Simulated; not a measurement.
Reactions of CH$_{6}$F$_{2}$Si$_{2}$ (`F[SiH2]C(F)[SiH3]`).

Isolated molecules relaxed with PBE0-D4/def2-TZVP; ΔE leaves out vibrations. CCSD(T)/CBS adds triple-zeta CCSD(T) − MP2 to the extrapolated MP2 energy (def2 sets, frozen cores). This one scheme is used for every species. Functionals use def2-TZVPP. Each species was taken in one conformer, which may not be the lowest.

```json
{"reaction": "`F[SiH2]C(F)[SiH3]` + BH₃ → `BC([SiH3])[SiH2]F` + H–F", "CCSD(T)/CBS(def2) (kcal/mol)": "?"}
{"reaction": "`F[SiH2]C(F)[SiH3]` + H₂S → `F[SiH2]C(F)S` + SiH₄", "CCSD(T)/CBS(def2) (kcal/mol)": "5.6"}
{"reaction": "`F[SiH2]C(F)[SiH3]` + `CN[SiH2]Cl` → `CN([SiH2]F)[SiH2]Cl` + `FC[SiH3]`", "CCSD(T)/CBS(def2) (kcal/mol)": "-20.3"}
{"reaction": "`F[SiH2]C(F)[SiH3]` + CH₄ → `CC(F)[SiH2]F` + SiH₄", "CCSD(T)/CBS(def2) (kcal/mol)": "5.1"}
{"reaction": "`F[SiH2]C(F)[SiH3]` + `SC1CO1` → `[SiH3]SC1CO1` + `FC[SiH2]F`", "CCSD(T)/CBS(def2) (kcal/mol)": "-17.0"}
{"reaction": "`F[SiH2]C(F)[SiH3]` → `FC[SiH3]` + `F[SiH]`", "CCSD(T)/CBS(def2) (kcal/mol)": "46.3"}
{"reaction": "`F[SiH2]C(F)[SiH3]` + HCl → `FC([SiH3])[SiH2]Cl` + H–F", "CCSD(T)/CBS(def2) (kcal/mol)": "?"}
{"reaction": "`F[SiH2]C(F)[SiH3]` + NH₃ → `N[SiH2]C(F)[SiH3]` + H–F", "CCSD(T)/CBS(def2) (kcal/mol)": "18.9"}
{"reaction": "`F[SiH2]C(F)[SiH3]` + SiH₄ → `FC([SiH3])[SiH2][SiH3]` + H–F", "CCSD(T)/CBS(def2) (kcal/mol)": "30.7"}
{"reaction": "`F[SiH2]C(F)[SiH3]` → `FC(F)[SiH3]` + `[SiH2]`", "CCSD(T)/CBS(def2) (kcal/mol)": "?"}
```

Question: Fill in the missing values. (Best estimate.)

Answer: Computed: `F[SiH2]C(F)[SiH3]` + BH₃ → `BC([SiH3])[SiH2]F` + H–F: -43.2 kcal/mol; `F[SiH2]C(F)[SiH3]` + HCl → `FC([SiH3])[SiH2]Cl` + H–F: +7.9 kcal/mol; `F[SiH2]C(F)[SiH3]` → `FC(F)[SiH3]` + `[SiH2]`: +100.2 kcal/mol.

Largest T1 diagnostic: 0.015, for `F[SiH]`.

Wall times of runs on species here (2 to 14 atoms): PBE0-D4/def2-TZVPP single point (23 runs), 0.15 to 7 s each on 2 to 4 threads, plus one NVIDIA H100 GPU for 2 of the runs; CCSD(T)/def2-TZVPP single point (23 runs), 0.25 s to 4.6 min each on 2 to 4 threads, plus one NVIDIA H100 GPU for 2 of the runs. They ran on various AMD EPYC and Arm Neoverse processors (where recorded). Some hosts and some GPUs were shared, and the program was a development build.
